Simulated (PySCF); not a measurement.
[PySCF: geometry from GFN2-xTB; σ from GIAO-PBE0/pcSseg-1; gas phase; relativity neglected; one computed conformer; equivalent nuclei averaged]

Shifts are taken against calculated references (same method and geometry level): 1H and 13C vs TMS. Shifts are as computed. Against solution values, carbons near 30 ppm lie about +3 ppm off and those near 130 ppm about +5 ppm. Of 1211 compounds with measured shifts, 218 miss one by over three times the rms of a fit or turn the order of signals round; such compounds aren't used in these exercises.

Question: Order these molecules by the shift of their most shielded carbon-bound hydrogen, lowest δ first.
A. C1CCC2(C1)CCC2
B. O=CCc1ccccc1
C. Cc1cccc(C=O)c1

Answer: A (1.54 ppm, hydrogen on an sp3 CH2 in a ring), C (2.63 ppm, hydrogen on a methyl carbon on an aromatic ring), B (3.55 ppm, hydrogen on an sp3 CH2 α to a carbonyl).

Question: Order these molecules by the shift of their most deshielded carbon-bound hydrogen, lowest δ first.
A. C1CCC2(C1)CCC2
B. C#CC(C#C)[C@@H]1CCO1
C. O=CCc1ccccc1
D. Cc1cccc(C=O)c1

Answer: A (2.01 ppm, hydrogen on an sp3 CH2 in a ring), B (4.91 ppm, hydrogen on an sp3 CH bonded to O), C (9.72 ppm, hydrogen on an aldehyde carbonyl carbon), D (10.18 ppm, hydrogen on an aldehyde carbonyl carbon).

Question: How many 13C and 1H signals does each give (equivalence by symmetry and fast rotation, but not about amide C–N or C=N bonds)? `O=CCc1ccccc1`, `C1CCC2(C1)CCC2`, `Cc1cccc(C=O)c1`, `C#CC(C#C)[C@@H]1CCO1`

Answer: O=CCc1ccccc1: 6 C, 5 H; C1CCC2(C1)CCC2: 5 C, 4 H; Cc1cccc(C=O)c1: 8 C, 6 H; C#CC(C#C)[C@@H]1CCO1: 8 C, 8 H.

Run times: 4 timed runs behind this (PBE0/pcSseg-1 NMR shielding; inputs of 17 to 22 atoms) needed 24 s to 2.8 min of wall time each, on one thread of Arm Neoverse V1 or Intel Xeon at 2.5 GHz (where recorded). Some hosts were shared, so the times are rough.
